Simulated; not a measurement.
Q: U82+, 10 electrons, occupied as [Ne]. Method: scalar-relativistic Kohn-Sham, LB94 model potential, spin-polarised, spherical densities, finite nucleus; Fermi nuclear charge, rms radius 5.8571 fm; computed with a radial shooting solver on a logarithmic mesh with Libxc functionals. Some entries of the table are withheld. Estimate them.

orbital,occ.,eigenvalue (eV),<r^2> (bohr^2)
1s,2,(1),(2)
2s,2,-29861.87,(3)
2p,6,(4),(5)

A: 
(1) 1s eigenvalue (eV): -124823.7
(2) 1s <r^2> (bohr^2): 0.0002607
(3) 2s <r^2> (bohr^2): 0.003803
(4) 2p eigenvalue (eV): -26235.95
(5) 2p <r^2> (bohr^2): 0.003361

Run time: the run behind this took 0.08 s (wall time) on one thread (processor not recorded).
